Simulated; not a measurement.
Results of a calculation; reference values are marked as such.
Valence configurations of Sg II (all share [Rn]). Level of theory: non-relativistic Kohn-Sham, TPSS, spin-unpolarised, spherical densities, point nucleus; meta-GGA in the generalised Kohn-Sham scheme; relativity is left out, which matters for an element this heavy (a radial shooting solver on a logarithmic mesh with Libxc functionals). Energies are relative to 5f14 6d3 7s2; eigenvalues in eV.

valence               E (eV)    e(5f)    e(6d)   e(7p)    e(7s)
5f14 6d5              -6.294  -47.953  -10.546       -        -
5f14 6d4 7s1          -3.637  -51.099  -12.747       -   -9.598
5f14 6d3 7s2           0.000  -54.403  -14.994       -  -10.859
5f14 6d3 7s1 7p1       3.899  -55.411  -15.854  -7.472  -11.387
5f14 6d2.5 7s1 7p1.5   8.305  -57.568  -17.362  -8.117  -12.209
5f14 6d2 7s2 7p1       8.889  -58.773  -18.057  -8.282  -12.529
5f13.5 6d3.5 7s2      20.342  -57.629  -15.668       -  -10.980
5f13.5 6d3 7s2 7p0.5  24.884  -59.842  -17.248  -7.711  -11.849
5f13 6d5 7s1          37.270  -57.435  -13.964       -   -9.810
5f13 6d4 7s2          41.964  -60.857  -16.330       -  -11.091

NIST lists [Rn] 5f14 6d3 7s2 as the ground configuration; this level of theory puts 5f14 6d5 lower, by 6.294 eV. The energies are those of spherical spin-averaged densities, not of single terms. Relativity is left out, which favours d and f over s occupation in heavy atoms.

Cost: 10 timed runs behind this needed 0.13 to 0.16 s of wall time each (median 0.14 s), on one thread (processor not recorded).
